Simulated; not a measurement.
Reactions of `B[NH][GeH3]`.

Program: an electronic-structure code. Geometries: PBE0-D4/def2-TZVP. ΔE: electronic, gas phase. CCSD(T)/CBS adds triple-zeta CCSD(T) − MP2 to the extrapolated MP2 energy (def2 sets, frozen cores). This one scheme is used for every species, atoms too. No spin–orbit coupling; open shells (•) take unrestricted orbitals. Spin–orbit coupling would lower the free atoms: a little for F. Bonds to Br, Ge are less sure, by a few kJ/mol each and by 10 to 20 or more in all where they break to atoms, as the def2 sets lack core-valence functions. Scalar relativity is left out up to krypton. One conformer a species, not always the lowest. Close contacts that the SMILES don't draw, and that count in the energies: Cl···B 2.13 Å in `BC(C)Cl`.

Task: Order these by ΔE at CCSD(T)/CBS, lowest first. (Best estimate.)
A. `B[NH][GeH3]` + `CSS` → `CS[S][GeH3]` + `BN`
B. `B[NH][GeH3]` + `CC(O)=S` → `CC(=S)[O][GeH3]` + `BN`
C. `B[NH][GeH3]` + `OB[SiH2][AlH2]` → `BOB[SiH2][AlH2]` + `[NH2][GeH3]`
D. `B[NH][GeH3]` + F• → `B[N][GeH3]`• + H–F
E. `B[NH][GeH3]` → `[BH2]`• + `[NH][GeH3]`•
F. `B[NH][GeH3]` → `BN` + `[GeH2]`
G. `B[NH][GeH3]` + `CCCl` → `BC(C)Cl` + `[NH2][GeH3]`
H. `B[NH][GeH3]` + HBr → `[GeH3][Br]` + `BN`

Result: D (-116.2 kJ/mol), H (-78.4 kJ/mol), A (-48.8 kJ/mol), B (+2.1 kJ/mol), C (+35.3 kJ/mol), G (+135.5 kJ/mol), F (+169.0 kJ/mol), E (+627.5 kJ/mol).

Largest T1 diagnostic: 0.022, for `B[N][GeH3]`•.

Wall times of runs on species here (2 to 12 atoms): PBE0-D4/def2-TZVP relaxation (18 runs), 0.76 s to 2.9 min each; PBE0-D4/def2-TZVP vibrational analysis (18 runs), 1.2 s to 4.3 min each. They ran on 2 to 4 threads of various AMD EPYC, Arm Neoverse and Intel Xeon processors (where recorded). Some hosts were shared, and the program was a development build.
